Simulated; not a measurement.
**Nudged elastic band run: AsH₆NSi**

Input:

```yaml
crystal:
  periodic: [false, false, false]
  atoms:
    - { symbol: "N", position_ang: [-1.101668, 0.70344, -1.138606] }
    - { symbol: As, position_ang: [0.758066, 0.469117, -0.98647] }
    - { symbol: Si, position_ang: [0.564743, -1.065632, 0.831174] }
    - { symbol: H, position_ang: [-1.324365, 1.24952, -1.970221] }
    - { symbol: H, position_ang: [-1.535205, 1.158403, -0.335736] }
    - { symbol: H, position_ang: [1.149859, 1.634962, -0.048937] }
    - { symbol: H, position_ang: [1.893961, -1.239557, 1.489737] }
    - { symbol: H, position_ang: [0.104086, -2.379766, 0.300443] }
    - { symbol: H, position_ang: [-0.420977, -0.576787, 1.841517] }
basis:
  gaussian: { orbitals: def2-SVP }
hamiltonian:
  xc: b3lyp
  dispersion: d4
neb:
  order_check: false
  images: 7
  f_tol: 0.05
  max_iterations: 47
  final_atoms:
    - { symbol: "N", position_ang: [-0.96656697, 1.14246803, -1.15333632] }
    - { symbol: As, position_ang: [0.82623103, 0.60909317, -0.95540221] }
    - { symbol: Si, position_ang: [0.55261186, -1.01788052, 0.79010233] }
    - { symbol: H, position_ang: [-1.41310871, 0.59484404, -1.88845311] }
    - { symbol: H, position_ang: [-1.53398444, 1.06034631, -0.30958182] }
    - { symbol: H, position_ang: [1.20621801, 1.70834205, 0.04092231] }
    - { symbol: H, position_ang: [1.84987924, -1.37096994, 1.4421229] }
    - { symbol: H, position_ang: [-0.03362243, -2.25144199, 0.1853495] }
    - { symbol: H, position_ang: [-0.39915759, -0.52110115, 1.83117741] }
  initial_path:
    images:
      - { positions_ang: [[-1.101668, 0.70344, -1.138606], [0.758066, 0.469117, -0.98647], [0.564743, -1.065632, 0.831174], [-1.324365, 1.24952, -1.970221], [-1.535205, 1.158403, -0.335736], [1.149859, 1.634962, -0.048937], [1.893961, -1.239557, 1.489737], [0.104086, -2.379766, 0.300443], [-0.420977, -0.576787, 1.841517]] }
      - { positions_ang: [[-1.07239145, 0.74552658, -1.11242513], [0.7776169, 0.5052054, -0.96339251], [0.54750277, -1.05993739, 0.79395246], [-1.35331852, 0.93451648, -1.77846996], [-1.46672959, 1.35070276, -0.4795195], [1.11042553, 1.66052343, 0.01337281], [1.88034948, -1.26762229, 1.45407248], [0.08751542, -2.34362884, 0.23574671], [-0.42247055, -0.57158613, 1.81956365]] }
      - { positions_ang: [[-1.0431149, 0.78761316, -1.08624427], [0.79716779, 0.54129379, -0.94031503], [0.53026254, -1.05424277, 0.75673091], [-1.38227204, 0.61951296, -1.58671892], [-1.39825417, 1.54300252, -0.623303], [1.07099207, 1.68608485, 0.07568262], [1.86673796, -1.29568757, 1.41840796], [0.07094483, -2.30749168, 0.17105042], [-0.42396409, -0.56638526, 1.7976103]] }
      - { positions_ang: [[-1.01383834, 0.82969974, -1.0600634], [0.81671869, 0.57738219, -0.91723754], [0.51302232, -1.04854816, 0.71950937], [-1.41122555, 0.30450944, -1.39496788], [-1.32977876, 1.73530229, -0.7670865], [1.0315586, 1.71164628, 0.13799243], [1.85312644, -1.32375286, 1.38274344], [0.05437425, -2.27135453, 0.10635413], [-0.42545764, -0.56118439, 1.77565695]] }
      - { positions_ang: [[-0.98456179, 0.87178632, -1.03388253], [0.83626958, 0.61347058, -0.89416006], [0.49578209, -1.04285354, 0.68228782], [-1.44017907, -0.01049408, -1.20321684], [-1.26130334, 1.92760205, -0.91087], [0.99212513, 1.7372077, 0.20030224], [1.83951492, -1.35181815, 1.34707892], [0.03780367, -2.23521737, 0.04165784], [-0.42695119, -0.55598352, 1.7537036]] }
      - { positions_ang: [[-0.98006308, 0.93945675, -1.06374598], [0.83375995, 0.61237623, -0.90947059], [0.50998953, -1.03661029, 0.70924145], [-1.43341148, 0.14084045, -1.3745259], [-1.32947362, 1.71078811, -0.76054795], [1.04564835, 1.72999129, 0.16045726], [1.842106, -1.35660609, 1.37083991], [0.01994714, -2.23927352, 0.07758076], [-0.42000279, -0.54726293, 1.77307205]] }
      - { positions_ang: [[-0.97556438, 1.00712717, -1.09360943], [0.83125031, 0.61128188, -0.92478113], [0.52419697, -1.03036703, 0.73619508], [-1.42664389, 0.29217498, -1.54583497], [-1.39764389, 1.49397418, -0.61022591], [1.09917157, 1.72277488, 0.12061227], [1.84469708, -1.36139404, 1.39460091], [0.00209062, -2.24332968, 0.11350367], [-0.41305439, -0.53854233, 1.79244051]] }
      - { positions_ang: [[-0.97106567, 1.0747976, -1.12347287], [0.82874067, 0.61018752, -0.94009167], [0.53840442, -1.02412378, 0.7631487], [-1.4198763, 0.44350951, -1.71714404], [-1.46581416, 1.27716024, -0.45990386], [1.15269479, 1.71555846, 0.08076729], [1.84728816, -1.36618199, 1.41836191], [-0.01576591, -2.24738583, 0.14942658], [-0.40610599, -0.52982174, 1.81180896]] }
      - { positions_ang: [[-0.96656697, 1.14246803, -1.15333632], [0.82623103, 0.60909317, -0.95540221], [0.55261186, -1.01788052, 0.79010233], [-1.41310871, 0.59484404, -1.88845311], [-1.53398444, 1.06034631, -0.30958182], [1.20621801, 1.70834205, 0.04092231], [1.84987924, -1.37096994, 1.4421229], [-0.03362243, -2.25144199, 0.1853495], [-0.39915759, -0.52110115, 1.83117741]] }
```

Run as:

```bash
$ dft run input.yaml --threads 1 --pin off --max-ram 2048MiB --backend cpu --events-out ev --progress --plain --runs-dir out
```

Output, in part (warnings, iteration lines, the closing report on the highest movable image, with atoms numbered from 0):

```
NEB end point (image 0): max|allowed force component| = 1.451e-2 eV/Å (the criterion of neb.relax_end_points is 1.000e-2)
NEB end point (image 8): max|allowed force component| = 7.431e-3 eV/Å (the criterion of neb.relax_end_points is 1.000e-2)
NEB iter   1: max|band force component| = 5.822e1 eV/Å  barrier→ = 9.2606 eV  barrier← = 9.2438 eV  Δτ_max = 0.2000 Å  (225 SCF iters)
NEB iter   2: max|band force component| = 1.073e1 eV/Å  barrier→ = 1.1476 eV  barrier← = 1.1307 eV  Δτ_max = 0.1949 Å  (193 SCF iters)
NEB iter   3: max|band force component| = 7.095e0 eV/Å  barrier→ = 0.5627 eV  barrier← = 0.5458 eV  Δτ_max = 0.1989 Å  (185 SCF iters)
NEB iter   4: max|band force component| = 2.700e0 eV/Å  barrier→ = 0.2396 eV  barrier← = 0.2227 eV  Δτ_max = 0.1988 Å  (183 SCF iters)
NEB iter   5: max|band force component| = 1.094e0 eV/Å  barrier→ = 0.2509 eV  barrier← = 0.2340 eV  Δτ_max = 0.1945 Å  (181 SCF iters)
NEB iter   6: max|band force component| = 9.241e-1 eV/Å  barrier→ = 0.1923 eV  barrier← = 0.1754 eV  Δτ_max = 0.1950 Å  (179 SCF iters)
NEB iter   7: max|band force component| = 1.736e0 eV/Å  barrier→ = 0.1135 eV  barrier← = 0.0966 eV  Δτ_max = 0.0988 Å  (180 SCF iters)
NEB iter   8: max|band force component| = 1.835e0 eV/Å  barrier→ = 0.1746 eV  barrier← = 0.1578 eV  Δτ_max = 0.1967 Å  (173 SCF iters)
NEB iter   9: max|band force component| = 2.071e0 eV/Å  barrier→ = 0.2506 eV  barrier← = 0.2337 eV  Δτ_max = 0.1932 Å  (174 SCF iters)
NEB iter  10: max|band force component| = 2.008e0 eV/Å  barrier→ = 0.2782 eV  barrier← = 0.2613 eV  Δτ_max = 0.2000 Å  (179 SCF iters)
NEB iter  11: max|band force component| = 3.037e0 eV/Å  barrier→ = 0.3593 eV  barrier← = 0.3424 eV  Δτ_max = 0.1010 Å  (181 SCF iters)
NEB iter  12: max|band force component| = 1.892e0 eV/Å  barrier→ = 0.2475 eV  barrier← = 0.2306 eV  Δτ_max = 0.1942 Å  (180 SCF iters)
NEB iter  13: max|band force component| = 1.493e0 eV/Å  barrier→ = 0.1691 eV  barrier← = 0.1522 eV  Δτ_max = 0.2000 Å  (185 SCF iters)
NEB iter  14: max|band force component| = 1.161e0 eV/Å  barrier→ = 0.1288 eV  barrier← = 0.1119 eV  Δτ_max = 0.2000 Å  (183 SCF iters)
NEB iter  15: max|band force component| = 1.499e0 eV/Å  barrier→ = 0.1320 eV  barrier← = 0.1151 eV  Δτ_max = 0.1009 Å  (187 SCF iters)
NEB iter  16: max|band force component| = 5.137e-1 eV/Å  barrier→ = 0.1178 eV  barrier← = 0.1009 eV  Δτ_max = 0.1937 Å  (177 SCF iters)
NEB iter  17: max|band force component| = 3.743e-1 eV/Å  barrier→ = 0.0928 eV  barrier← = 0.0759 eV  CI = image 6  Δτ_max = 0.1984 Å  (175 SCF iters)
NEB iter  18: max|band force component| = 3.096e-1 eV/Å  barrier→ = 0.0912 eV  barrier← = 0.0743 eV  CI = image 6  Δτ_max = 0.1816 Å  (176 SCF iters)
NEB iter  19: max|band force component| = 3.803e-1 eV/Å  barrier→ = 0.0903 eV  barrier← = 0.0734 eV  CI = image 6  Δτ_max = 0.0398 Å  (175 SCF iters)
NEB iter  20: max|band force component| = 2.627e-1 eV/Å  barrier→ = 0.0904 eV  barrier← = 0.0735 eV  CI = image 6  Δτ_max = 0.0229 Å  (166 SCF iters)
NEB iter  21: max|band force component| = 7.085e-2 eV/Å  barrier→ = 0.0896 eV  barrier← = 0.0727 eV  CI = image 6  Δτ_max = 0.0050 Å  (159 SCF iters)
NEB iter  22: max|band force component| = 2.640e-2 eV/Å  barrier→ = 0.0895 eV  barrier← = 0.0726 eV  CI = image 6  Δτ_max = 0.0000 Å  (325 SCF iters)
Total energy: -70297.33922871 eV, -2583.3795674071 hartree
Atom 0 at    -0.997674     0.923077    -1.120635 Å, force     0.007815    -0.001648     0.005839 eV/Å
Atom 1 at     0.788488     0.515735    -0.970436 Å, force     0.002672     0.003504    -0.003577 eV/Å
Atom 2 at     0.568007    -1.035708     0.837428 Å, force    -0.000307     0.002501     0.002182 eV/Å
Atom 3 at    -1.419421     0.951225    -2.038712 Å, force    -0.004746     0.001669    -0.000596 eV/Å
Atom 4 at    -1.626054     1.079324    -0.342881 Å, force    -0.006616     0.002802    -0.001967 eV/Å
Atom 5 at     1.244565     1.652327    -0.033219 Å, force     0.000554    -0.003272    -0.003506 eV/Å
Atom 6 at     1.890096    -1.302852     1.481049 Å, force    -0.000560    -0.000291     0.003332 eV/Å
Atom 7 at     0.019454    -2.315145     0.300221 Å, force     0.001638    -0.002352    -0.000200 eV/Å
Atom 8 at    -0.378960    -0.514283     1.870086 Å, force    -0.000450    -0.002914    -0.001507 eV/Å
Dipole moment:    -0.201287     0.070141    -0.033895 e Å
```

The forces met the threshold. A vibrational analysis at the climbing image gives one clearly imaginary mode, 466i cm⁻¹: a first-order saddle point.

Final band (atoms are numbered from 1 in the order of the input):

```
image  path coordinate (Å)  energy (kcal/mol)  height of N1 over the plane of its neighbours (Å)
    0                 0.00                0.0                                              -0.37
    1                 0.09                0.0                                              -0.37
    2                 0.18                0.1                                              -0.34
    3                 0.28                0.5                                              -0.27
    4                 0.37                1.2                                              -0.18
    5                 0.46                1.8                                              -0.08
    6                 0.55                2.1                                               0.02
    7                 0.85                0.6                                               0.32
    8                 1.14                0.4                                               0.37
```

Run time: 11 min on 1 thread of Arm Neoverse V2 (shared host), peak memory 0.23 GiB.
